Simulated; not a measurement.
Reactions of C₂H₄BrNSi, SMILES `Br[SiH2]C1=CN1`.

Isolated molecules relaxed with PBE0-D4/def2-TZVP; ΔE leaves out vibrations. CBS: MP2 limit from def2 TZ/QZ plus the TZ coupled-cluster correction, frozen cores. This one scheme is used for every species. For Br, Se outer-core shells are correlated without core-valence functions, which leaves a few kJ/mol of doubt a bond. Scalar relativity is left out up to krypton. One conformer a species, not always the lowest.

(1) Order these by ΔE at CCSD(T)/CBS, lowest first. (Estimate.)
A. `Br[SiH2]C1=CN1` → `C1=CN1` + `[SiH]Br`
B. `Br[SiH2]C1=CN1` + HBr → `Br[SiH2]Br` + `C1=CN1`
C. `Br[SiH2]C1=CN1` + H₂ → `[SiH3]Br` + `C1=CN1`
D. `Br[SiH2]C1=CN1` + silanol → `[SiH3]O[SiH2]Br` + `C1=CN1`
E. `Br[SiH2]C1=CN1` + `C=N` → `C=N[SiH2]Br` + `C1=CN1`
F. `Br[SiH2]C1=CN1` + H₂Se → `[SeH][SiH2]Br` + `C1=CN1`
G. `Br[SiH2]C1=CN1` + H₂ → `[SiH3]C1=CN1` + HBr
H. `Br[SiH2]C1=CN1` + `[SiH3]S` → `[SiH3]SC1=CN1` + `[SiH3]Br`

Largest T1 diagnostic: 0.013, for `[SiH3]SC1=CN1`.

Answers

(1) D (-85.4 kJ/mol), B (-58.6 kJ/mol), F (-30.4 kJ/mol), E (-5.2 kJ/mol), C (+15.9 kJ/mol), H (+58.5 kJ/mol), G (+76.6 kJ/mol), A (+225.9 kJ/mol).

Wall times of runs on species here: PBE0-D4/def2-TZVP vibrational analysis (15 runs), 0.15 s to 2.6 min each. They ran on 2 to 4 threads of various AMD EPYC and Arm Neoverse processors (where recorded), plus one NVIDIA H100 GPU for one of the runs. Some shared hosts and GPUs; development build.
